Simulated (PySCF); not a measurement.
## NMR parameters of trans-Zr(NCMe)2F4

trans-Zr(NCMe)2F4, C4H6F4N2Zr, point group C1.

Cartesian coordinates in Å; atom numbers follow the order of the lines, from 1:
```xyz
17

Zr    0.099   -0.044    0.004
N     0.059   -0.019    2.387
C     0.011    0.000    3.537
C    -0.048    0.025    4.981
H     0.456    0.927    5.357
H     0.457   -0.863    5.388
H    -1.096    0.029    5.312
N     0.048   -0.008   -2.380
C    -0.013    0.009   -3.529
C    -0.089    0.030   -4.974
H    -0.722   -0.797   -5.324
H     0.919   -0.083   -5.398
H    -0.518    0.985   -5.311
F     1.972   -0.055    0.517
F    -1.790   -0.064    0.464
F     0.110    1.844   -0.455
F     0.117   -1.917   -0.514
```

GIAO calculations in PySCF 2.14 on the PBE0-D3(BJ)/def2-SVP structure: isolated species, scalar relativity only through the core potential, equivalent atoms averaged; basis pcSseg-1 (def2-TZVP on Zr).

Problem. Give the isotropic shieldings (ppm) with KT2, PBE0.

Solution. 
| atoms | environment | KT2 | PBE0 |
| --- | --- | --- | --- |
| F14/F15/F16/F17 | fluorine bonded to Zr | -5.8 | 43.1 |
| N2/N8 | nitrogen bonded to C, Zr | 20.9 | 5.8 |
| C3/C9 | carbon bonded to C, N | 73.1 | 63.1 |
| C4/C10 | carbon bonded to C, 3 H | 181.7 | 183.2 |
| H5/H6/H7/H11/H12/H13 | hydrogen on a carbon bonded to C | 29.05 | 29.14 |
| HOMO–LUMO gap (eV) | – | 5.67 | 8.51 |

Problem. And the chemical shifts, against references computed in the same way?

Solution. 
```csv
atoms,"nucleus, reference",KT2,PBE0
F14/F15/F16/F17,"¹⁹F, CFCl3",144.4,134.2
N2/N8,"¹⁵N, NH3",243.4,259.8
C3/C9,"¹³C, TMS",110.1,121.3
C4/C10,"¹³C, TMS",1.6,1.2
H5/H6/H7/H11/H12/H13,"¹H, TMS",2.13,2.12
```

Problem. Which part of the shielding of F14/F15/F16/F17 depends on the functional?

Solution. Diamagnetic: KT2 478, PBE0 477 ppm; paramagnetic: KT2 -484, PBE0 -434 ppm. The diamagnetic part, set mainly by inner electrons, hardly moves; the paramagnetic part goes with low-lying magnetically allowed excitations and carries the spread.

Zr is described by an effective core potential, so it has no shielding of its own here; spin–orbit effects on the atoms bonded to it, which can be large, are absent, and the values of these neighbours are rough. Unscaled 19F shifts against computed CFCl3 carry errors that often reach 10 to 50 ppm. Experimental scales use liquid or dissolved standards, which lie at an offset from isolated NH3 (liquid NH3: subtract about 20 ppm). Unscaled 15N shifts of sp2 nitrogen come out 20 to 40 ppm too high even then.

Wall-clock times with 17 atoms in the input: KT2/pcSseg-1 Zr:def2-TZVP NMR shielding, 1.7 min; PBE0/pcSseg-1 Zr:def2-TZVP NMR shielding, 1.9 min. They ran on one thread of Intel Xeon Platinum 8259CL. The times give a sense of scale, and aren't a controlled comparison. The hosts were shared, so the times are rough.
